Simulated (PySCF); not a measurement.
## Peak assignment

Geometry:
| atom | x (Å) | y (Å) | z (Å) |
| --- | --- | --- | --- |
| C1 | -2.865 | -0.647 | 0.198 |
| C2 | -2.036 | -0.191 | -1.002 |
| N3 | -0.862 | 0.529 | -0.594 |
| N4 | -0.875 | 1.866 | -0.520 |
| C5 | 0.293 | 2.256 | -0.074 |
| C6 | 1.134 | 1.142 | 0.169 |
| C7 | 2.437 | 0.944 | 0.632 |
| C8 | 2.901 | -0.345 | 0.724 |
| C9 | 2.101 | -1.440 | 0.364 |
| C10 | 0.813 | -1.278 | -0.090 |
| C11 | 0.331 | 0.026 | -0.183 |
| H12 | -3.179 | 0.215 | 0.781 |
| H13 | -3.749 | -1.180 | -0.143 |
| H14 | -2.282 | -1.306 | 0.837 |
| H15 | -1.727 | -1.052 | -1.601 |
| H16 | -2.625 | 0.486 | -1.625 |
| H17 | 0.505 | 3.298 | 0.057 |
| H18 | 3.056 | 1.786 | 0.905 |
| H19 | 3.904 | -0.531 | 1.078 |
| H20 | 2.512 | -2.435 | 0.450 |
| H21 | 0.203 | -2.126 | -0.365 |

Averaged over atoms made equivalent by symmetry, fast rotation or ring inversion, one conformer, gas phase, non-relativistic Hamiltonian. Structure optimised with GFN2-xTB; shielding tensors at PBE0/pcSseg-1 (GIAO); PySCF.

References, each an isolated molecule treated in the same way: 13C (σref 186.93), 1H (σref 31.72) against TMS.

(1) Assign these signals to the numbered atoms. 13C{1H} NMR (computed): δ 143.1, 135.9, 131.2, 130.1, 126.5, 125.0, 112.2, 47.0, 17.6.

(2) Assign these signals to the numbered atoms. 1H NMR (400 MHz, computed): δ 8.06 (d, 1H), 8.03 (m, 1H), 7.65 (m, 1H), 7.61 (m, 1H), 7.47 (m, 1H), 4.62 (q, 2H), 1.44 (t, 3H).

Answers

(1) 
| δ (ppm) | atoms | environment | reason |
| --- | --- | --- | --- |
| 143.1 | C11 | ring-fusion aromatic carbon | – |
| 135.9 | C5 | aromatic CH next to a ring nitrogen | – |
| 131.2 | C6 | ring-fusion aromatic carbon | – |
| 130.1 | C9 | aromatic CH | the aromatic region |
| 126.5 | C7 | aromatic CH | – |
| 125.0 | C8 | aromatic CH | – |
| 112.2 | C10 | aromatic CH | – |
| 47.0 | C2 | sp3 CH2 bonded to N | pulled downfield by the heteroatom |
| 17.6 | C1 | methyl carbon | aliphatic region, no heteroatom directly attached |

C6 and C9; C7 and C8 lie closer than the usual error of such a calculation, so a measured spectrum could show them in the other order.

(2) 
| δ (ppm) | atoms | environment | reason |
| --- | --- | --- | --- |
| 8.06 | H18 | hydrogen on an aromatic CH | ring-current deshielding |
| 8.03 | H17 | hydrogen on an aromatic CH next to a ring nitrogen | ring current plus the neighbouring ring nitrogen |
| 7.65 | H20 | hydrogen on an aromatic CH | ring-current deshielding |
| 7.61 | H21 | hydrogen on an aromatic CH | – |
| 7.47 | H19 | hydrogen on an aromatic CH | – |
| 4.62 | H15/H16 | hydrogen on an sp3 CH2 bonded to N | its carbon carries N, hence the downfield position |
| 1.44 | H12/H13/H14 | hydrogen on a methyl carbon | – |

H18 and H17; H20 and H21 lie closer than the usual error of such a calculation, so a measured spectrum could show them in the other order.

Shifts are as computed. Against solution values, carbons near 30 ppm lie about +3 ppm off and those near 130 ppm about +5 ppm. Of 1211 compounds with measured shifts, 218 miss one by over three times the rms of a fit or turn the order of signals round; such compounds aren't used in these exercises. No couplings were computed; multiplicities are counted from neighbouring protons, with m where these are inequivalent, close in shift, in a saturated or five-membered ring or joined by F or P, and br s for small geminal =CH2 splittings.

The PBE0/pcSseg-1 NMR shielding run behind this (21 atoms in its input) needed 56 s of wall time on one thread (processor not recorded).
